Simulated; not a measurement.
Species: Ds. Configuration: [Hg] 5f14 6p5 6d10 7s1 (a chosen configuration; the ground configuration is not known).

Calculated with a radial shooting solver on a logarithmic mesh with Libxc functionals: scalar-relativistic Kohn-Sham, PBE, spin-polarised, spherical densities, finite nucleus; open shells are filled with parallel spins first (spin-orbit coupling, left out, can overturn this in heavy ions); Fermi nuclear charge, rms radius 6.05 fm (estimated from 0.836 A^(1/3) + 0.57 fm).

Energy parts (hartree):
part                        energy
total                  -44672.5726
kinetic                 58202.9510
electron-nucleus      -118231.0527
Hartree                 16014.6352
exchange-correlation     -659.1061

Orbitals (lengths in bohr, moments of r in powers of bohr):
| orbital | occ. | eigenvalue (hartree) | <1/r> | <r^2> | <r^4> |
|---|---|---|---|---|---|
| 1s up | 1 | -6722.244 | 178.5 | 0.0001500 | 6.990e-08 |
| 1s down | 1 | -6722.240 | 178.5 | 0.0001500 | 6.990e-08 |
| 2s up | 1 | -1356.080 | 42.17 | 0.002185 | 8.617e-06 |
| 2s down | 1 | -1356.078 | 42.17 | 0.002185 | 8.617e-06 |
| 2p up | 3 | -1032.319 | 30.60 | 0.002232 | 0.00001009 |
| 2p down | 3 | -1032.317 | 30.60 | 0.002232 | 0.00001009 |
| 3s up | 1 | -361.4223 | 15.10 | 0.01419 | 0.0003060 |
| 3s down | 1 | -361.4203 | 15.10 | 0.01419 | 0.0003059 |
| 3p up | 3 | -274.7982 | 11.96 | 0.01680 | 0.0004420 |
| 3p down | 3 | -274.7962 | 11.96 | 0.01680 | 0.0004420 |
| 3d up | 5 | -220.0704 | 10.80 | 0.01431 | 0.0003550 |
| 3d down | 5 | -220.0684 | 10.80 | 0.01431 | 0.0003550 |
| 4s up | 1 | -101.9757 | 6.607 | 0.06346 | 0.005734 |
| 4s down | 1 | -101.9727 | 6.607 | 0.06346 | 0.005734 |
| 4p up | 3 | -73.92288 | 5.424 | 0.07953 | 0.009133 |
| 4p down | 3 | -73.91971 | 5.424 | 0.07953 | 0.009132 |
| 4d up | 5 | -53.08663 | 4.858 | 0.08579 | 0.01112 |
| 4d down | 5 | -53.08322 | 4.858 | 0.08579 | 0.01112 |
| 4f up | 7 | -33.44355 | 4.503 | 0.07802 | 0.01026 |
| 4f down | 7 | -33.44033 | 4.503 | 0.07802 | 0.01026 |
| 5s up | 1 | -25.80497 | 3.119 | 0.2469 | 0.08449 |
| 5s down | 1 | -25.79875 | 3.119 | 0.2469 | 0.08448 |
| 5p up | 3 | -16.53059 | 2.567 | 0.3294 | 0.1526 |
| 5p down | 3 | -16.52498 | 2.567 | 0.3293 | 0.1525 |
| 5d up | 5 | -9.02220 | 2.186 | 0.4263 | 0.2668 |
| 5d down | 5 | -9.01486 | 2.187 | 0.4258 | 0.2661 |
| 5f up | 7 | -2.13883 | 1.732 | 0.6574 | 0.7409 |
| 5f down | 7 | -2.12504 | 1.735 | 0.6548 | 0.7342 |
| 6s up | 1 | -4.42343 | 1.399 | 1.054 | 1.564 |
| 6s down | 1 | -4.39614 | 1.401 | 1.053 | 1.560 |
| 6p up | 3 | -2.00538 | 1.073 | 1.677 | 4.128 |
| 6p down | 2 | -1.97306 | 1.073 | 1.677 | 4.130 |
| 6d up | 5 | -0.24739 | 0.6913 | 4.210 | 33.91 |
| 6d down | 5 | -0.21733 | 0.6876 | 4.294 | 36.15 |
| 7s up | 1 | -0.31088 | 0.4871 | 7.742 | 96.20 |
| 7s down | 0 | -0.28551 | 0.4828 | 7.932 | 102.4 |

The highest occupied level is 6d down at -5.914 eV. The configuration is held as typed, so some empty levels lie below it. The spin density at the nucleus is 1261 e/bohr^3 (1s -6, 2s 5, 3s 5, 4s 2, 5s 5, 6s -44, 7s 1294). The density falls to 0.001 e/bohr^3 at r = 4.39 bohr. Spin moment in Bohr magnetons: 2.

Cost: the calculation behind this took 0.49 s (wall time) on one thread (processor not recorded).
